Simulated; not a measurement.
A set of 12 reactions (ligand exchange), with CCSD(T)/CBS values in kJ/mol:

```json
{"reaction": "`CB(N)Cl` + `BO` → `BOB(N)Cl` + CH₄", "ΔE": "-89.9"}
{"reaction": "`O=COC[SiH2]S` + HCl → `O=COC[SiH2]Cl` + H₂S", "ΔE": "-41.0"}
{"reaction": "`O[Si](F)(Cl)Br` + H₂Te → `O[Si](F)(Cl)[TeH]` + HBr", "ΔE": "35.8"}
{"reaction": "`[CH3][Al]([F])[CH2][SiH3]` + CH₃NH₂ → `C[NH][Al]([CH3])[F]` + `C[SiH3]`", "ΔE": "-79.9"}
{"reaction": "`C=N[SiH](C)Cl` + `[NH2][AlH2]` → `C[SiH](Cl)[NH][AlH2]` + `C=N`", "ΔE": "-18.0"}
{"reaction": "`CBC1=CB1` + `CCS` → `CBSCC` + `B1C=C1`", "ΔE": "-49.6"}
{"reaction": "`OC1([SiH3])CC1` + `[CH2]1[NH][AlH]1` → `[SiH3][N]1[CH2][AlH]1` + `OC1CC1`", "ΔE": "-77.6"}
{"reaction": "`C[CH2][Ge][Cl]` + CH₃OH → `C[O][Ge][Cl]` + `CC`", "ΔE": "-120.8"}
{"reaction": "`[OH][GaH][NH][InH2]` + HCl → `[OH][GaH][Cl]` + `[NH2][InH2]`", "ΔE": "-64.2"}
{"reaction": "`P[SiH2][GaH2]` + `[CH3][Al]([OH])[SeH]` → `[CH3][Al]([OH])[Se][GaH2]` + `[SiH3]P`", "ΔE": "-137.4"}
{"reaction": "`C[O][Ge]([CH3])([NH2])[F]` + H₂S → `C[O][Ge]([CH3])([F])[SH]` + NH₃", "ΔE": "-33.8"}
{"reaction": "`P[SiH]1CS1` + `C[SiH2]O` → `C[SiH2]OP` + `C1[SiH2]S1`", "ΔE": "38.3"}
```

Computed with an electronic-structure code on PBE0-D4/def2-TZVP structures; ΔE is electronic, products minus reactants. CCSD(T)/CBS adds triple-zeta CCSD(T) − MP2 to the extrapolated MP2 energy (def2 sets, frozen cores). This one scheme is used for every species. Functionals use def2-TZVPP. B3LYP here is the variant with VWN-RPA as its local correlation; programs differ in this. def2 core potentials past Kr. For Br, Ga, Ge, In, Se, Te outer-core shells are correlated without core-valence functions, which leaves a few kJ/mol of doubt a bond. Scalar relativity is left out up to krypton. One conformer a species, not always the lowest. Close contacts that the SMILES don't draw, and that count in the energies: Ga···O 2.10 Å in `[CH3][Al]([OH])[Se][GaH2]`.

Task: Give the mean, mean absolute and largest difference (level minus CCSD(T)/CBS, kJ/mol) for: PBE-D4, ωB97X-V, B2PLYP, PBE, r2SCAN, PBE0, B3LYP, HF/def2-TZVPP, MP2/def2-TZVPP, CCSD/def2-TZVPP, CCSD(T)/def2-TZVPP, HF/def2-QZVPP, MP2/def2-QZVPP, HF/CBS(def2). (Estimate.)

Result: The calculation gave: 
| level | mean | mean absolute | largest |
| --- | --- | --- | --- |
| PBE-D4 | 3.0 | 8.3 | 16.9 |
| ωB97X-V | -1.2 | 3.3 | -12.4 |
| B2PLYP | -2.2 | 4.8 | -13.2 |
| PBE | 3.1 | 8.6 | 19.6 |
| r2SCAN | -1.1 | 4.4 | -14.0 |
| PBE0 | 1.4 | 5.1 | -16.0 |
| B3LYP | -1.4 | 7.1 | -15.8 |
| HF/def2-TZVPP | -7.1 | 12.5 | -26.8 |
| MP2/def2-TZVPP | -1.6 | 2.7 | -11.1 |
| CCSD/def2-TZVPP | -0.6 | 2.8 | 6.2 |
| CCSD(T)/def2-TZVPP | -0.2 | 1.6 | 3.6 |
| HF/def2-QZVPP | -7.3 | 12.8 | -28.6 |
| MP2/def2-QZVPP | -1.5 | 2.6 | -9.1 |
| HF/CBS(def2) | -7.3 | 12.8 | -29.0 |

The largest T1 diagnostic in the set is 0.016, for `[NH2][InH2]` (customary mark 0.02).

CCSD(T)/CBS is a level of theory with its own doubt, and the functionals carry their triple-zeta basis error, so these figures describe this set and don't rank the functionals.

Wall-clock times of runs on species here (2 to 14 atoms): PBE-D4/def2-TZVPP single point (46 runs), 0.2 to 14 s each on 2 to 4 threads, plus one NVIDIA H100 GPU for 4 of the runs; PBE0-D4/def2-TZVPP single point (46 runs), 0.2 to 13 s each on 2 to 4 threads, plus one NVIDIA H100 GPU for 4 of the runs; CCSD(T)/def2-QZVPP single point (15 runs), 0.95 s to 4.8 min each on 2 threads, plus one NVIDIA H100 GPU for 3 of the runs; PBE0-D4/def2-TZVP relaxation (46 runs), 0.6 s to 5.7 min each on 2 to 4 threads, plus one NVIDIA H100 GPU for 4 of the runs; CCSD(T)/def2-TZVPP single point (46 runs), 0.25 s to 6.4 min each on 2 to 4 threads, plus one NVIDIA H100 GPU for 5 of the runs; PBE0-D4/def2-TZVP vibrational analysis (37 runs), 1.5 s to 4.7 min each on 2 to 4 threads, plus one NVIDIA H100 GPU for one of the runs. They ran on various AMD EPYC, Arm Neoverse and Intel Xeon processors (where recorded). Some hosts and some GPUs were shared with other jobs. The program was a development build.
